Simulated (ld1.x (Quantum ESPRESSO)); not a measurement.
Building the ultrasoft potential for Cm (PBE, scalar-relativistic).

* Element: curium
* Generator: ld1.x (Quantum ESPRESSO) 7.5
* Type: ultrasoft
* Functional: PBE
* Relativity: scalar-relativistic
* Frozen core: [Xe] 4f14 5d10
* Valence charge: 18
* Reference configuration: 5f7 6s2 6p6 6d0 7s0 7p0 (charge +3)
* Partial waves: 6s (bound): rcut 1.70, rcutus 1.95 bohr; 7s (bound, empty): rcut 1.70, rcutus 1.95 bohr; 6p (bound): rcut 2.70, rcutus 3.10 bohr; 7p (bound, empty): rcut 2.70, rcutus 3.10 bohr; 6d (bound, empty): rcut 1.80, rcutus 2.00 bohr; 6d channel at -1.3 Ry: rcut 1.80, rcutus 2.00 bohr; 5f (bound): rcut 1.15, rcutus 1.45 bohr; 5f channel at -1.9 Ry: rcut 1.15, rcutus 1.45 bohr
* Local potential: all-electron potential smoothed inside 1.95 bohr (lloc = -1)
* Core correction: none
* Augmentation charge: built from norm-conserving waves at rcut, not smoothed further

All-electron outer shells of the reference configuration (PBE, scalar-relativistic, ld1.x):

| shell | level (eV) | outermost node (bohr) | outermost maximum (bohr) |
| --- | --- | --- | --- |
| 5p | -271.47 | 0.38 | 0.65 |
| 5d | -145.05 | 0.40 | 0.73 |
| 6s | -80.10 | 0.72 | 1.23 |
| 6p | -49.65 | 0.82 | 1.47 |
| 5f | -30.70 | 0.40 | 0.91 |
| 7s | -23.27 | 1.58 | 2.85 |
| 6d | -23.11 | 0.97 | 2.04 |
| 7p | -16.62 | 1.95 | 3.57 |

(1) Does the generator finish with these settings?

Answers

(1) No. ld1.x (Quantum ESPRESSO) 7.5 stopped with "run_pseudo: Errors in PS-KS equation": the pseudo-atom solver did not find the valence states with the expected number of nodes, which is the usual sign of a ghost state. Before that it printed "Warning: n=2, l=1 expected 0 nodes, found 1".

The calculation behind this lasted 1 s of wall time on one thread (processor not recorded).
